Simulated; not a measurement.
Program: an electronic-structure code. Geometries: PBE0-D4/def2-TZVP. ΔE: electronic, gas phase. CCSD(T)/CBS adds triple-zeta CCSD(T) − MP2 to the extrapolated MP2 energy (def2 sets, frozen cores). This one scheme is used for every species. DFT in def2-TZVPP. B3LYP here is the variant with VWN-RPA as its local correlation; programs differ in this. HSE06 is defined as in plane-wave codes.

Consider the substitution at a C–Si bond: `C#C[Si](F)(F)C#C` + CH₃SH → `C#CSC` + `C#C[SiH](F)F`.

```tsv
level	ΔE (kJ/mol)	difference from CCSD(T)/CBS
LDA (SPW92)	49.1	-20.1
revPBE-D4	54.7	-14.5
BLYP-D4	58.4	-10.8
r2SCAN-D4	61.1	-8.1
B97M-V	66.9	-2.3
PBE0-D4	59.1	-10.1
B3LYP-D4	62.1	-7.1
r2SCANh-D4	62.1	-7.1
r2SCAN0-D4	63.4	-5.8
HSE06-D4	58.8	-10.4
BHLYP-D4	67.7	-1.5
CAM-B3LYP-D4	64.6	-4.6
ωB97X-V	64.2	-5.0
ωB97M-V	67.1	-2.1
B2PLYP	63.8	-5.4
PBE-QIDH	63.4	-5.8
PBE	52.8	-16.4
revPBE	53.8	-15.4
BLYP	56.9	-12.3
r2SCAN	60.7	-8.5
PBE0	58.1	-11.1
B3LYP	60.7	-8.5
r2SCANh	61.7	-7.5
r2SCAN0	62.9	-6.3
BHLYP	66.2	-3.0
CAM-B3LYP	63.6	-5.6
LC-ωPBE	62.0	-7.2
RPA@PBE/def2-TZVPP	70.0	0.8
HF/def2-SVP	76.9	7.7
MP2/def2-SVP	66.1	-3.1
CCSD/def2-SVP	69.0	-0.2
HF/def2-TZVPP	74.1	4.9
SCS-MP2/def2-TZVPP	67.4	-1.8
CCSD/def2-TZVPP	72.3	3.1
HF/def2-QZVPP	74.2	5.0
MP2/def2-QZVPP	65.2	-4.0
SCS-MP2/def2-QZVPP	67.3	-1.9
HF/CBS(def2)	74.2	5.0
MP2/CBS(def2)	64.8	-4.4
CCSD/CBS(def2)	71.4	2.2
CCSD(T)/CBS	69.2	0
```

(1) What do rigid-rotor, harmonic-oscillator terms from PBE0-D4/def2-TZVP frequencies (298.15 K, 1 bar) make of the CCSD(T)/CBS value? (Estimate.)

Largest T1 diagnostic among the species: 0.013.

Answers

(1) Computed: ΔZPE = +0.5 kJ/mol, ΔH = +68.1 kJ/mol, ΔS = 6 J/(mol·K), ΔG = +66.5 kJ/mol.

Leaving LDA and LC-ωPBE aside and taking each functional with its dispersion term where it has one, the values, not all of them listed here, spread over 13.9 kJ/mol, from PBE-D4 to BHLYP-D4. LDA lies −3.7 kJ/mol from PBE without D4. From BLYP to BHLYP (50 % exact exchange), in def2-TZVPP and without D4, ΔE moves by +9.3 kJ/mol. In def2-TZVPP, CCSD(T) changes the Hartree–Fock value by −3.9 kJ/mol (the triples alone add −2.2 kJ/mol) and MP2 changes it by −8.3 kJ/mol.

CCSD(T)/CBS has its own doubt, a few kJ/mol and more with outer-core shells, so smaller differences from it don't rank the levels.

Wall-clock times of runs on species here (6 to 9 atoms): revPBE-D4/def2-TZVPP single point (4 runs), 0.3 to 2 s each on 2 to 4 threads; PBE-D4/def2-TZVPP single point (4 runs), 0.4 to 2.5 s each on 2 to 4 threads; HSE06-D4/def2-TZVPP single point, 3.2 s on 2 threads; r2SCANh-D4/def2-TZVPP single point (4 runs), 0.65 to 4.9 s each on 2 to 4 threads; CCSD(T)/def2-QZVPP single point, 14 s on 4 threads; PBE0-D4/def2-TZVP vibrational analysis (4 runs), 7.5 s to 2.2 min each on 2 to 4 threads. They ran on various Arm Neoverse and Intel Xeon processors (where recorded). Some hosts were shared with other jobs. The program was a development build.
